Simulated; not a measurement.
All-electron atom: the polonium ion Po42+ in [Kr] 4d6 (the NIST ground configuration).

Calculated with a radial shooting solver on a logarithmic mesh with Libxc functionals: scalar-relativistic Kohn-Sham, PBEsol, spin-polarised, spherical densities, finite nucleus; open shells are filled with parallel spins first (spin-orbit coupling, left out, can overturn this in heavy ions); Fermi nuclear charge, rms radius 5.5628 fm.

Energy parts (eV):
part                       energy
total                  -573012.66
kinetic                 655873.94
electron-nucleus      -1349337.08
Hartree                 129133.25
exchange-correlation     -8682.76

Orbitals (lengths in bohr, moments of r in powers of bohr; r(max) is where P^2 peaks):
| orbital | occ. | eigenvalue (eV) | r(max) | <r> |
|---|---|---|---|---|
| 1s up | 1 | -95095.09 | 0.009484 | 0.01554 |
| 1s down | 1 | -95094.95 | 0.009484 | 0.01554 |
| 2s up | 1 | -18741.34 | 0.05528 | 0.06540 |
| 2s down | 1 | -18736.24 | 0.05527 | 0.06540 |
| 2p up | 3 | -16276.99 | 0.04623 | 0.05968 |
| 2p down | 3 | -16272.68 | 0.04623 | 0.05967 |
| 3s up | 1 | -5963.787 | 0.1554 | 0.1675 |
| 3s down | 1 | -5960.939 | 0.1554 | 0.1674 |
| 3p up | 3 | -5259.289 | 0.1558 | 0.1693 |
| 3p down | 3 | -5256.166 | 0.1558 | 0.1692 |
| 3d up | 5 | -4574.373 | 0.1267 | 0.1531 |
| 3d down | 5 | -4569.966 | 0.1268 | 0.1531 |
| 4s up | 1 | -2631.993 | 0.3346 | 0.3424 |
| 4s down | 1 | -2620.161 | 0.3345 | 0.3425 |
| 4p up | 3 | -2376.593 | 0.3484 | 0.3564 |
| 4p down | 3 | -2364.974 | 0.3484 | 0.3567 |
| 4d up | 5 | -2107.306 | 0.3435 | 0.3559 |
| 4d down | 1 | -2095.636 | 0.3435 | 0.3562 |

The highest occupied level is 4d down at -2095.6 eV. The spin density at the nucleus is -64.17 e/bohr^3 (1s -8.68, 2s -59.91, 3s -11.33, 4s 15.74). The electron density at the nucleus is 3.484e+06 e/bohr^3 (large components only). Summed over all electrons, <r^2> = 2.569 bohr^2, which gives a Langevin (diamagnetic) susceptibility term of -2.03 x 10^-6 cm^3/mol. The density falls to 0.001 e/bohr^3 at r = 0.98 bohr. For comparison, the ionisation energy in NIST's Atomic Spectra Database is 2115 eV (theoretical). In exact Kohn-Sham theory the highest level is minus the ionisation energy; the functional's error, spin-orbit coupling or QED terms that a run lacks, the filling of open shells and the uncertainty of a tabulated value can all part the two.

Timing: the calculation behind this needed 0.18 s of wall time on one thread (processor not recorded).
